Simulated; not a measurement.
Reaction (redistribution): `CC[SiH2]SC` + `B[CH2][GeH2][CH3]` → `BC[SiH2]CC` + `C[S][GeH2][CH3]`

Isolated molecules relaxed with PBE0-D4/def2-TZVP; ΔE leaves out vibrations. CCSD(T)/CBS is the MP2 limit (def2-TZVPP, def2-QZVPP) plus CCSD(T) − MP2 in def2-TZVPP, frozen cores. Functionals use def2-TZVPP. For Ge outer-core shells are correlated without core-valence functions, which leaves a few kJ/mol of doubt a bond. Scalar relativity is left out up to krypton. Each species was taken in one conformer, which may not be the lowest.

`CC[SiH2]SC`:

Z-matrix (Å, degrees):
```
C
C 1 1.524
H 1 1.093 2 111.2
H 1 1.093 2 111.6 3 -120.5
H 1 1.093 2 111.3 3 119.3
Si 2 1.875 1 113.9 3 -58.8
H 2 1.097 1 110.9 3 -179.6
H 2 1.096 1 110.7 3 63.5
S 6 2.132 2 112.9 1 58.0
H 6 1.491 2 109.2 1 -179.9
H 6 1.487 2 110.9 1 -58.8
C 9 1.816 6 99.5 2 63.9
H 12 1.090 9 111.0 6 56.2
H 12 1.090 9 106.9 6 174.7
H 12 1.090 9 111.4 6 -66.7
```

`B[CH2][GeH2][CH3]`:

Cartesian coordinates in Å:
```
B -1.962 0.395 -0.403
C -1.044 -0.818 -0.465
Ge 0.650 0.260 -0.510
C 1.653 -0.060 1.130
H -2.214 0.913 0.650
H -2.370 0.908 -1.407
H -0.954 -1.437 0.428
H -1.049 -1.418 -1.374
H 0.319 1.765 -0.629
H 1.441 -0.145 -1.767
H 1.921 -1.114 1.209
H 2.566 0.538 1.143
H 1.043 0.214 1.992
```

`BC[SiH2]CC`:

Z-matrix (Å, degrees):
```
C
Si 1 1.903
B 1 1.528 2 106.5
H 1 1.094 2 104.3 3 -122.4
H 1 1.094 2 103.7 3 122.0
C 2 1.875 1 112.1 3 58.2
H 2 1.491 1 106.9 3 178.6
H 2 1.489 1 109.6 3 -64.5
H 3 1.199 1 120.8 2 87.2
H 3 1.200 1 120.8 2 -88.3
C 6 1.526 2 113.8 1 53.7
H 6 1.096 2 107.6 1 176.4
H 6 1.096 2 108.5 1 -69.4
H 11 1.093 6 111.3 2 -62.3
H 11 1.093 6 111.5 2 177.9
H 11 1.093 6 111.5 2 57.8
```

`C[S][GeH2][CH3]`:

Cartesian coordinates in Å:
```
C -1.122 0.085 -1.748
S 0.678 0.294 -1.693
Ge 1.088 -0.572 0.308
C 0.288 0.509 1.722
H -1.450 0.432 -2.728
H -1.402 -0.964 -1.638
H -1.620 0.682 -0.984
H 2.620 -0.609 0.428
H 0.515 -2.005 0.348
H 0.516 0.076 2.698
H 0.684 1.523 1.681
H -0.795 0.548 1.606
```

```csv
level,ΔE (kJ/mol),difference from CCSD(T)/CBS
PBE-D4,5.2,-0.5
r2SCAN-D4,3.6,-2.1
HF/def2-TZVPP,-5.8,-11.5
SCS-MP2/def2-TZVPP,4.5,-1.2
CCSD(T)/def2-TZVPP,5.2,-0.5
MP2/def2-QZVPP,7.4,1.7
SCS-MP2/def2-QZVPP,4.6,-1.1
HF/CBS(def2),-6.4,-12.1
MP2/CBS(def2),7.8,2.1
CCSD/CBS(def2),4.2,-1.5
CCSD(T)/CBS,5.7,0
```

Largest T1 diagnostic among the species: 0.011.

In def2-TZVPP, CCSD(T) changes the Hartree–Fock value by +11.0 kJ/mol (the triples alone add +1.5 kJ/mol) and MP2 changes it by +13.1 kJ/mol.

CCSD(T)/CBS has its own doubt, a few kJ/mol and more with outer-core shells, so smaller differences from it don't rank the levels.

Wall times of runs on species here (12 to 16 atoms): PBE0-D4/def2-TZVPP single point (4 runs), 1.6 to 4.9 s each on 2 to 4 threads, plus one NVIDIA H100 GPU for one of the runs; r2SCAN-D4/def2-TZVPP single point (4 runs), 2 to 7.5 s each on 2 to 4 threads, plus one NVIDIA H100 GPU for one of the runs; PBE0-D4/def2-TZVP relaxation (4 runs), 13 to 84 s each on 2 to 4 threads, plus one NVIDIA H100 GPU for one of the runs; CCSD(T)/def2-TZVPP single point (4 runs), 6.5 s to 21 min each on 2 to 4 threads, plus one NVIDIA H100 GPU for one of the runs. They ran on various AMD EPYC and Arm Neoverse processors. The hosts and some GPUs were shared, so the times are rough. The program was a development build.
